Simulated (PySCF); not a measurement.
Field gradients from PBE0/pcSseg-1 densities (PySCF, non-relativistic) at PBE0-D3(BJ)/def2-SVP geometries, isolated species, one conformer each; χzz is the principal value of largest magnitude, with Q(17O) = −0.0256 b, Q(14N) = 0.02044 b, Q(27Al) = 0.1466 b. With so small a basis the couplings can be 20 % off.

Q: These 17O couplings (χzz in MHz, η) are listed in rising order: (-11.86, 0.75); (-8.910, 0.08); (12.75, 0.74). Assign them to: the oxygen bonded to Al and 2 C of `C[O+](CC#N)[AlH2-][C](C)(C)C`; O6 (furan-type oxygen) in `[CH3:1][O:2][c:3]1[cH:4][cH:5][o:6][c:7]1[C:8](=[O:9])[Br:10]`; O2 (aryl ether oxygen) in `[CH3:1][O:2][c:3]1[cH:4][o:5][c:6]([C:7](=[O:8])[Br:9])[cH:10]1`.

A: -11.86 MHz, η 0.75: O2 (aryl ether oxygen) in `[CH3:1][O:2][c:3]1[cH:4][o:5][c:6]([C:7](=[O:8])[Br:9])[cH:10]1`; -8.910 MHz, η 0.08: O6 (furan-type oxygen) in `[CH3:1][O:2][c:3]1[cH:4][cH:5][o:6][c:7]1[C:8](=[O:9])[Br:10]`; 12.75 MHz, η 0.74: the oxygen bonded to Al and 2 C of `C[O+](CC#N)[AlH2-][C](C)(C)C`.

Question: Rank these 14N sites by the size of the quadrupole coupling, smallest first.
A. The nitrile nitrogen of `C[O+](CC#N)[AlH2-][C](C)(C)C`
B. The nitrogen bonded to Al and 3 H of `[NH3+][AlH2-][CH]1CCC1`
C. The nitrogen bonded to Al and 3 H of `C/C=C/[CH2][AlH2-][NH3+]`
D. The nitrogen bonded to Al, 2 C and H of `C[N@H+]([AlH3-])C1CC1`

Answer: C (3.056 MHz), B (3.249 MHz), D (3.909 MHz), A (4.800 MHz).

Question: Rank these 27Al sites by the size of the quadrupole coupling, smallest first.
A. The aluminium bonded to C, N and 2 H of `[NH3+][AlH2-][CH]1CCC1`
B. The aluminium bonded to C, O and 2 H of `C[O+](CC#N)[AlH2-][C](C)(C)C`
C. The aluminium bonded to C, N and 2 H of `C/C=C/[CH2][AlH2-][NH3+]`
D. The aluminium bonded to N and 3 H of `C[N@H+]([AlH3-])C1CC1`

Answer: C (26.60 MHz), D (28.45 MHz), A (30.27 MHz), B (38.11 MHz).

All sites together:

```tsv
nucleus	site	Vzz (au)	η	χzz (MHz)
17O	the oxygen bonded to Al and 2 C of C[O+](CC#N)[AlH2-][C](C)(C)C	-2.120	0.74	12.75
17O	O6 (furan-type oxygen) in [CH3:1][O:2][c:3]1[cH:4][cH:5][o:6][c:7]1[C:8](=[O:9])[Br:10]	1.481	0.08	-8.910
17O	O2 (aryl ether oxygen) in [CH3:1][O:2][c:3]1[cH:4][o:5][c:6]([C:7](=[O:8])[Br:9])[cH:10]1	1.971	0.75	-11.86
14N	the nitrogen bonded to Al and 3 H of C/C=C/[CH2][AlH2-][NH3+]	-0.636	0.18	-3.056
14N	the nitrogen bonded to Al and 3 H of [NH3+][AlH2-][CH]1CCC1	-0.676	0.00	-3.249
14N	the nitrile nitrogen of C[O+](CC#N)[AlH2-][C](C)(C)C	-0.999	0.21	-4.800
14N	the nitrogen bonded to Al, 2 C and H of C[N@H+]([AlH3-])C1CC1	-0.814	0.11	-3.909
27Al	the aluminium bonded to C, N and 2 H of C/C=C/[CH2][AlH2-][NH3+]	0.772	0.18	26.60
27Al	the aluminium bonded to C, O and 2 H of C[O+](CC#N)[AlH2-][C](C)(C)C	1.107	0.09	38.11
27Al	the aluminium bonded to C, N and 2 H of [NH3+][AlH2-][CH]1CCC1	0.879	0.06	30.27
27Al	the aluminium bonded to N and 3 H of C[N@H+]([AlH3-])C1CC1	0.826	0.03	28.45
```

Time and hardware: 6 timed runs behind this (PBE0/pcSseg-1 NMR shielding; inputs of 15 to 26 atoms) took 20 to 88 s of wall time each (median 32 s), on one thread of AMD EPYC 9R14 (where recorded). Some hosts were shared, so the times are rough.
